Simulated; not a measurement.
All-electron atom: Fr V in [Hg] 6p3 (the NIST ground configuration). All-electron calculation, scalar-relativistic Kohn-Sham, PBEsol, spin-polarised, spherical densities, finite nucleus; open shells are filled with parallel spins first (spin-orbit coupling, left out, can overturn this in heavy ions); Fermi nuclear charge, rms radius 5.6951 fm. Program: a radial shooting solver on a logarithmic mesh with Libxc functionals.

Normalised radial functions P(r) = r R(r), r in bohr:

r,5p down,6s up
0.001438,0.0072,0.0657
0.001949,0.0118,0.0786
0.002642,0.0192,0.0919
0.00358,0.0310,0.1041
0.004852,0.0496,0.1124
0.006629,0.0791,0.1125
0.008984,0.1215,0.0985
0.01218,0.1800,0.0644
0.0165,0.2524,0.0065
0.02236,0.3252,-0.0701
0.03031,0.3660,-0.1437
0.04108,0.3211,-0.1723
0.05567,0.1369,-0.1080
0.07545,-0.1769,0.0545
0.1023,-0.4649,0.2187
0.1386,-0.4428,0.2041
0.1878,0.0387,-0.0625
0.2545,0.6302,-0.3286
0.345,0.6261,-0.1974
0.4675,-0.1867,0.2835
0.6336,-1.0891,0.5015
0.8656,-1.2597,0.0356
1.173,-0.7687,-0.6647
1.59,-0.2674,-0.9326
2.155,-0.0497,-0.6588
2.92,-0.0043,-0.2533
3.958,-0.0001,-0.0490
5.364,0.0000,-0.0040
7.269,0.0000,-0.0001

5p down: eigenvalue -183.72 eV, 3 radial nodes at r = 0.0642, 0.184, 0.442 bohr, <r> = 0.846 bohr, 90 % of the charge inside 1.21 bohr. 6s up: eigenvalue -67.051 eV, 5 radial nodes at r = 0.0170, 0.0690, 0.177, 0.394, 0.879 bohr, <r> = 1.68 bohr, 90 % of the charge inside 2.38 bohr.

The run behind this took 0.39 s on one thread of Intel Xeon Platinum 8488C. The host was shared, so the time is rough.
